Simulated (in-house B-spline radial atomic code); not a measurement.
Inner-shell binding energies (edges) and X-ray emission energies of free atoms and ions, as differences of relaxed hole-state energies with first-order Breit, QED and recoil terms, without correlation or multiplet splittings, in NIST's listed ground configurations. For neutral atoms such line energies lie within some 1 to 5 eV of tabulated X-ray lines (up to 20 eV for the heaviest). K = 1s, L1 = 2s, M5 = 3d5/2. A dash marks a subshell that is part filled or wasn't run, or a line left out. Computed with a B-spline radial code for spherical atoms: Dirac-Hartree-Fock, average of the configuration, finite nuclei.

```csv
ion,configuration,K edge (eV),L1 edge (eV),M5 edge (eV)
Bi3+,[Xe] 4f14 5d10 6s2,90560.3,16432,2619.24
Po3+,[Xe] 4f14 5d10 6s2 6p1,93133.8,16973.2,2719.73
At3+,[Xe] 4f14 5d10 6s2 6p2,95759.4,17527.8,2822.22
Rn3+,[Xe] 4f14 5d10 6s2 6p3,?,?,?
Fr3+,[Xe] 4f14 5d10 6s2 6p4,?,?,?
Ra3+,[Xe] 4f14 5d10 6s2 6p5,103943,19272.5,3141.58
Ac3+,[Xe] 4f14 5d10 6s2 6p6,106782,19883,3251.94
Th3+,[Rn] 5f1,109670,20505.1,3361.48
Pa3+,[Rn] 5f2,?,?,?
U3+,[Rn] 5f3,115622,21794.4,3584.29
Np3+,[Rn] 5f4,118695,22463.5,3697.7
```

Q: Fill in the row of Rn3+.

A: K edge (eV): 98432; L1 edge (eV): 18095.2; M5 edge (eV): 2926.71.

Q: Fill in the row of Fr3+.

A: K edge (eV): 101161; L1 edge (eV): 18676.8; M5 edge (eV): 3033.16.

Q: Fill in the row of Pa3+.

A: K edge (eV): 112623; L1 edge (eV): 21143.1; M5 edge (eV): 3472.22.

Time and hardware: 44 timed runs behind this took 1.1 to 2.4 s of wall time each (median 1.6 s), on one thread (processor not recorded).
